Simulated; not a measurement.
```xyz
18

C     1.0157   -1.7374   -1.1060
S    -0.2363   -0.4488   -1.1713
C     0.7077    0.8217   -2.0239
Ru   -0.7518    0.3001    1.0884
C    -0.7776   -0.9930    2.4821
O    -0.8156   -1.6993    3.3817
C    -2.6198   -0.0472    0.7339
O    -3.7154   -0.2545    0.5156
C     1.1104    0.6355    1.4111
O     2.2247    0.8203    1.5597
C    -1.1471    2.1398    1.3604
O    -1.3964    3.2267    1.6180
H     0.5733   -2.5810   -0.5785
H     1.8987   -1.3967   -0.5646
H     1.2865   -2.0381   -2.1196
H     1.5988    1.0925   -1.4569
H     0.0589    1.6917   -2.1118
H     0.9854    0.4678   -3.0184
```

Total charge 0; spin multiplicity 1. Ru takes the def2 core potential.

Question: List the CAM-B3LYP/def2-TZVPP orbital energies in eV. (Best estimate.)

Answer: The calculation gave: Occupied: -2421.23, -525.03, -524.96, -524.18, -524.18, -282.58, -282.50, -281.96, -281.96, -280.07, -280.07, -219.17, -163.76, -163.68, -163.55, -85.03, -53.93, -53.52, -53.17, -33.69, -33.63, -32.81, -32.81, -25.24, -22.22, -19.49, -18.48, -17.65, -17.35, -17.14, -15.86, -15.31, -15.23, -15.00, -14.93, -14.91, -14.70, -14.59, -14.42, -14.30, -14.19, -14.17, -14.08, -13.78, -13.74, -13.18, -12.51, -11.97, -10.12, -9.65, -8.97, -7.41, -7.40. Lowest empty: -0.18, 0.28, 0.84, 0.89, 1.09, 1.55, 1.63, 1.79.
